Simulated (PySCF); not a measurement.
The PySCF input:
```python
from pyscf import gto, scf, dft

mol = gto.Mole()
mol.atom = '''
    B    -0.03155669   -0.17293440    0.51731789
    C     0.00408378   -0.91970103   -0.88868795
    C    -0.32929724   -0.05688673   -2.07040762
    C     0.51145372    0.21553800   -3.04950197
    H    -0.71553398   -1.74627202   -0.85239031
    H     0.98079083   -1.38581603   -1.04266331
    H    -1.32795782    0.35767439   -2.07423039
    H     1.51309523   -0.18226943   -3.06524152
    H     0.23577997    0.84496694   -3.87751048
    Cl   -0.70532907    1.39342373    0.69620595
    Cl    0.60851539   -0.94973628    1.91420768
'''
mol.basis = 'def2-svpd'
mol.verbose = 4
mol.max_memory = 1800
mol.build()

mf = dft.RKS(mol)
mf.xc = 'camb3lyp'
mf = mf.density_fit(auxbasis='def2-universal-jkfit')
mf.kernel()
```

Problem. What total energy does DF-CAMB3LYP/def2-SVPD (PySCF) give?

Solution. -1062.2067 Eh

Problem. Estimate the Mulliken (on the basis functions themselves) charges in atom order that DF-CAMB3LYP/def2-SVPD returns for this input.

Solution. B1 0.65, C2 0.58, C3 -0.01, C4 0.20, H5 -0.07, H6 0.01, H7 -0.39, H8 -0.16, H9 -0.11, Cl10 -0.36, Cl11 -0.34. The diffuse functions in def2-SVPD distort Mulliken charges, so the positive carbons and negative hydrogens here are no guide to the real bond polarity.

Problem. What number of basis functions does DF-CAMB3LYP/def2-SVPD give?

Solution. 174

Problem. What is the computed dipole moment (DF-CAMB3LYP/def2-SVPD)?

Solution. 1.03 D

Problem. Give the HOMO energy at the level DF-CAMB3LYP/def2-SVPD.

Solution. -8.92 eV

Problem. Roughly what does it cost on one core?

Solution. very roughly 15 core-seconds.
